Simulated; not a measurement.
Values are calculated unless marked as measured or tabulated.
All-electron atom: Ac II in [Rn] 7s2. Level of theory: scalar-relativistic Kohn-Sham, PBE, spin-polarised, spherical densities, finite nucleus; Fermi nuclear charge, rms radius 5.6697 fm (a radial shooting solver on a logarithmic mesh with Libxc functionals).

Normalised radial functions P(r) = r R(r), r in bohr:

| r | 5d | 6s | 6p |
|---|---|---|---|
| 0.0009116 | 0.0000 | 0.0541 | 0.0015 |
| 0.001462 | 0.0001 | 0.0730 | 0.0033 |
| 0.002362 | 0.0002 | 0.0948 | 0.0071 |
| 0.003787 | 0.0007 | 0.1140 | 0.0149 |
| 0.00612 | 0.0025 | 0.1198 | 0.0308 |
| 0.009811 | 0.0084 | 0.0917 | 0.0594 |
| 0.01586 | 0.0277 | 0.0070 | 0.1040 |
| 0.02542 | 0.0812 | -0.1190 | 0.1466 |
| 0.04108 | 0.2057 | -0.1794 | 0.1278 |
| 0.06586 | 0.3877 | -0.0073 | -0.0255 |
| 0.1064 | 0.4157 | 0.2510 | -0.2057 |
| 0.1706 | -0.0651 | 0.0042 | -0.0316 |
| 0.2757 | -0.6404 | -0.3546 | 0.2966 |
| 0.4421 | -0.0549 | 0.2712 | -0.1019 |
| 0.7144 | 1.0677 | 0.3411 | -0.4144 |
| 1.145 | 0.9453 | -0.7443 | 0.3856 |
| 1.851 | 0.2592 | -0.7976 | 0.8410 |
| 2.968 | 0.0203 | -0.1999 | 0.3902 |
| 4.796 | 0.0002 | -0.0107 | 0.0525 |
| 7.689 | 0.0000 | -0.0001 | 0.0014 |
| 12.43 | 0.0000 | 0.0000 | 0.0000 |

5d: eigenvalue -87.303 eV, 2 radial nodes at r = 0.163, 0.452 bohr, <r> = 0.961 bohr, 90 % of the charge inside 1.40 bohr. 6s: eigenvalue -47.612 eV, 5 radial nodes at r = 0.0163, 0.0666, 0.171, 0.379, 0.836 bohr, <r> = 1.60 bohr, 90 % of the charge inside 2.27 bohr. 6p: eigenvalue -27.034 eV, 4 radial nodes at r = 0.0622, 0.177, 0.411, 0.950 bohr, <r> = 1.96 bohr, 90 % of the charge inside 2.82 bohr.

Time and hardware: the calculation behind this took 0.22 s of wall time on one thread (processor not recorded).
